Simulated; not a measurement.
Computed with an electronic-structure code on PBE0-D4/def2-TZVP structures; ΔE is electronic, products minus reactants. CCSD(T)/CBS adds triple-zeta CCSD(T) − MP2 to the extrapolated MP2 energy (def2 sets, frozen cores). This one scheme is used for every species. For Ga outer-core shells are correlated without core-valence functions, which leaves a few kJ/mol of doubt a bond. Scalar relativity is left out up to krypton. One conformer a species, not always the lowest.

Consider the ligand exchange at the Si–C bond: `BC[SiH2]O` + `[NH2][GaH][OH]` → `[NH2][GaH][O][SiH2]O` + `BC`.

```
               species  CCSD(T)/CBS(def2) energy (Eh)
           `BC[SiH2]O`                     -431.34785
      `[NH2][GaH][OH]`                    -2056.27372
`[NH2][GaH][O][SiH2]O`                    -2421.83401
                  `BC`                      -65.83255
```

(1) Work out ΔE.

Largest T1 diagnostic among the species: 0.014.

Answers

(1) ΔE = (-2421.83401) + (-65.83255) − (-431.34785) − (-2056.27372) = -0.04499 Eh = -28.2 kcal/mol.

The D4 term adds −1.0 kcal/mol with B3LYP and −0.6 kcal/mol with PBE0; it sums over pairs of atoms, weighted by their polarisabilities, and B3LYP, whose exchange is more repulsive, gets the larger term. From PBE to PBE0 (25 % exact exchange), in def2-TZVPP and without D4, ΔE moves by −1.5 kcal/mol. In def2-TZVPP, CCSD(T) changes the Hartree–Fock value by +4.2 kcal/mol (the triples alone add +0.5 kcal/mol) and MP2 changes it by +4.3 kcal/mol.

B3LYP here is the variant with VWN-RPA as its local correlation; programs differ in this.

Wall times of runs on species here (7 to 11 atoms): PBE0-D4/def2-TZVPP single point (4 runs), 1.3 to 3.8 s each on 2 to 4 threads; PBE0-D4/def2-TZVP relaxation (4 runs), 12 to 50 s each on 2 to 4 threads; PBE0-D4/def2-TZVP vibrational analysis (3 runs), 38 s to 2.2 min each on 2 threads; CCSD(T)/def2-TZVPP single point (4 runs), 7 s to 5.2 min each on 2 to 4 threads. They ran on AMD EPYC 7B13 or Arm Neoverse V2 (where recorded). Some hosts were shared, and the program was a development build.
